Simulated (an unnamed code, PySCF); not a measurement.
C₄H₅NSi, SMILES N#CC1=CC[SiH2]1. Atoms are numbered in the order given.

```xyz
11

N     -0.1290     3.0293     0.0000
C      0.0159     1.8755     0.0000
C      0.1366     0.4628     0.0000
C      1.2636    -0.2981     0.0000
C      0.8488    -1.7591     0.0000
Si    -0.9466    -1.0840     0.0000
H      2.2984     0.0710     0.0000
H      1.1813    -2.3169    -0.8915
H      1.1813    -2.3169     0.8915
H     -1.7692    -1.3267    -1.2175
H     -1.7692    -1.3267     1.2175
```

Coordinates come from a B3LYP-D3(BJ)/def2-SVP optimisation. This is a generated structure with no PubChem entry under its InChIKey; it may be hypothetical.

Two levels are set side by side: PBE-D3(BJ)/def2-SVP (unnamed code) and B3LYP-D3(BJ)/def2-SVP (unnamed code). Each level has its own optimised geometry; the coordinates shown are those of the second. Frequencies come from the Hessian of PySCF at each geometry. Differences are taken from unrounded values.

```json
[
 {"quantity": "mean bond length (Å)", "B3LYP-D3(BJ)": "1.414", "PBE-D3(BJ)": "1.421", "PBE-D3(BJ) minus B3LYP-D3(BJ)": "0.008"},
 {"quantity": "bond N1–C2 (Å)", "B3LYP-D3(BJ)": "1.163", "PBE-D3(BJ)": "1.177", "PBE-D3(BJ) minus B3LYP-D3(BJ)": "0.014"},
 {"quantity": "bond C2–C3 (Å)", "B3LYP-D3(BJ)": "1.418", "PBE-D3(BJ)": "1.415", "PBE-D3(BJ) minus B3LYP-D3(BJ)": "-0.003"},
 {"quantity": "bond C3–C4 (Å)", "B3LYP-D3(BJ)": "1.360", "PBE-D3(BJ)": "1.371", "PBE-D3(BJ) minus B3LYP-D3(BJ)": "0.011"},
 {"quantity": "bond C3–Si6 (Å)", "B3LYP-D3(BJ)": "1.888", "PBE-D3(BJ)": "1.896", "PBE-D3(BJ) minus B3LYP-D3(BJ)": "0.007"},
 {"quantity": "bond C4–C5 (Å)", "B3LYP-D3(BJ)": "1.519", "PBE-D3(BJ)": "1.517", "PBE-D3(BJ) minus B3LYP-D3(BJ)": "-0.001"},
 {"quantity": "bond C5–Si6 (Å)", "B3LYP-D3(BJ)": "1.918", "PBE-D3(BJ)": "1.923", "PBE-D3(BJ) minus B3LYP-D3(BJ)": "0.004"},
 {"quantity": "bond C4–H7 (Å)", "B3LYP-D3(BJ)": "1.099", "PBE-D3(BJ)": "1.107", "PBE-D3(BJ) minus B3LYP-D3(BJ)": "0.009"},
 {"quantity": "bond C5–H8 (Å)", "B3LYP-D3(BJ)": "1.103", "PBE-D3(BJ)": "1.111", "PBE-D3(BJ) minus B3LYP-D3(BJ)": "0.008"},
 {"quantity": "bond C5–H9 (Å)", "B3LYP-D3(BJ)": "1.103", "PBE-D3(BJ)": "1.111", "PBE-D3(BJ) minus B3LYP-D3(BJ)": "0.008"},
 {"quantity": "bond Si6–H10 (Å)", "B3LYP-D3(BJ)": "1.489", "PBE-D3(BJ)": "1.503", "PBE-D3(BJ) minus B3LYP-D3(BJ)": "0.014"},
 {"quantity": "bond Si6–H11 (Å)", "B3LYP-D3(BJ)": "1.489", "PBE-D3(BJ)": "1.503", "PBE-D3(BJ) minus B3LYP-D3(BJ)": "0.014"},
 {"quantity": "highest harmonic wavenumber (cm⁻¹)", "B3LYP-D3(BJ)": "3129", "PBE-D3(BJ)": "3057", "PBE-D3(BJ) minus B3LYP-D3(BJ)": "-72"},
 {"quantity": "mean harmonic wavenumber (cm⁻¹)", "B3LYP-D3(BJ)": "1212", "PBE-D3(BJ)": "1176", "PBE-D3(BJ) minus B3LYP-D3(BJ)": "-36"},
 {"quantity": "zero-point energy (kcal/mol)", "B3LYP-D3(BJ)": "46.78", "PBE-D3(BJ)": "45.38", "PBE-D3(BJ) minus B3LYP-D3(BJ)": "-1.40"}
]
```

Exact exchange shortens and stiffens bonds; PBE has none. Differences between two approximate levels are no errors against the true value.
